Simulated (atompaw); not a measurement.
Pseudopotential generation for Al (Z = 13): PAW (atompaw), PBE, scalar-relativistic.

The input file (atompaw 4.2.0.5):

```
Al 13
GGA-PBE scalarrelativistic loggrid 1500 logderivrange -3 5 201
3 3 0 0 0 0
3 1 0
0 0 0
c
c
v
c
v
2
2.35 2.15 1.70 1.85
y
0.05
n
y
0.3
n
y
0.3
y
1.5
n
modrrkj vanderbiltortho besselshape
3 1 troulliermartins
2.35
2.35
2.35
2.35
2.35
2.35
PWSCFOUT
UPFDX 0.0125d0 UPFXMIN -7.d0 UPFZMESH 13.d0
END
```

Command:

```bash
atompaw < Al.input > Al.log
```

Output (summary file):

```
[... start of the log left out ...]
   Valence                  :      -38.81387042877191

 PAW parameters:
       lmax =            2
         rc =    2.3573045585510157
        irc =         1052
   rc_shape =    2.1618460066300975
    rc_vloc =    1.7072578979609714
    rc_core =    1.8616273671896579
   Vloc: Norm-conserving Troullier-Martins with l= 3;e=   1.0000E+00
   Projector type: modified RKKJ projectors + Vanderbilt ortho.
   Bessel compensation charge shape zeroed at   2.1618E+00

 Number of basis functions     6
 No.   n  nodes  l      Energy         Cp coeff         Occ
  1    3    2    0   -0.1088552E+01 -0.2543855E+00  0.2000000E+01
  2  999    3    0    0.5000000E-01  0.8415997E-01  0.0000000E+00
  3    3    1    1   -0.6654303E+00 -0.2643937E+01  0.0000000E+00
  4  999    2    1    0.3000000E+00  0.8550583E-01  0.0000000E+00
  5  999    0    2    0.3000000E+00 -0.2794873E+02  0.0000000E+00
  6  999    1    2    0.1500000E+01 -0.7190308E-01  0.0000000E+00

 Eigenvalues of overlap operator (in the basis of projectors):
    1       -1.77485083E+02
    2        2.59598414E-03
    3        6.31739567E-03
    4        1.19028264E+00
    5        1.58817048E+00
    6        3.14950353E+00

The overlap operator has at least one negative eigenvalue!
It might be not positive definite...
Program is stopping.
This probably means that your projectors are too similar
or that your PAW basis is incomplete.
Advice: try to change your input parameters (f.i. : reference energies).
```

The run stopped because the overlap operator built from these waves and projectors is not positive definite.

The run took about 0.45 s on one core of a shared server CPU.
